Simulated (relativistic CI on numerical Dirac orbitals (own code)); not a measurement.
**Hs38+: sensitivity of the levels to the model**

Base calculation: Dirac-Coulomb-Breit CI, KLI orbitals optimised for each configuration, QED by a radiative potential, unscaled Slater integrals.

Configurations in the expansion (outside the closed core [Kr] 4d10 4f14): 5s²5p⁶5d², 5s²5p⁶5d5f, 5s²5p⁵5d³, 5s²5p⁶5d5g, 5s²5p⁶5d6s, 5s²5p⁵5d²5f, 5s5p⁶5d³, 5s²5p⁶5f6s, 5s²5p⁶5d6p, 5s²5p⁵5d²5g, 5s5p⁶5d²5f, 5s²5p⁶5f², 5s²5p⁵5f³, 5s²5p⁶6s², 5s²5p⁵5f6s². Double excitations out of closed p, d and f shells are left out; levels of such configurations are missing from the list, as are those of other unlisted configurations, and high levels can miss mixing partners. These lack a partner that the ground configuration has and come out too high: 5s²5p⁵5d²5g, 5s5p⁶5d²5f.

Variants: (1) valence Slater integrals scaled by 0.9; (2) Breit term removed; (3) non-relativistic limit. Shifts of the energy above 5s²5p⁶5d² ³F2, in cm⁻¹, for the lowest level and the first level of each name with at least 55 % of one term (blank where a level changes its place among those of its configuration and J or its character, or is not in the variant):

| Level | Base | Δ(1) | Δ(2) | Δ(3) |
| --- | --- | --- | --- | --- |
| 5s²5p⁶5d² ³F2 | 0 | 0 | 0 | 0 |
| 5s²5p⁶5d² ³P0 | 57779 | -5400 | -251 | -25364 |
| 5s²5p⁶5d² ³F3 | 255017 | +882 | +4058 | -255017 |
| 5s²5p⁶5d² ³P1 | 289157 | -2342 | +3772 | -256742 |
| 5s²5p⁶5d² ¹G4 | 290645 | -2414 | +4314 |  |
| 5s²5p⁶5d² ³F4 | 530615 | -259 | +8139 |  |
| 5s²5p⁶5d² ¹S0 | 613918 | -8917 | +7542 | -484594 |
| 5s²5p⁵5d³ ³P°1 | 1770380 | +1627 | +10992 |  |
| 5s²5p⁵5d³ ³I°7 | 1776248 | +1090 | +12051 | -598827 |
| 5s²5p⁶5d5f ³H°4 | 1801306 | +5175 | +7964 |  |

At this charge energies of transitions that change n are usually good to better than 1 %, and those within a shell (Δn = 0) to a few per cent. Terms inside the open d or f shell come out 10 to 20 % too wide with unscaled integrals.

Ionisation energy from the two ground configurations alone: base 1338.03 eV; Breit term removed 1339.23 eV. The NIST ASD value (theoretical) is 1338 eV.

LS names give the leading component of a level, which can be under half, so a name can repeat, a term be missing and a line seem to break the LS rules.

Run times: 4 timed runs behind this took 1.8 to 2.9 s of wall time each, on one thread of Arm Neoverse N1. The hosts were shared with other jobs.
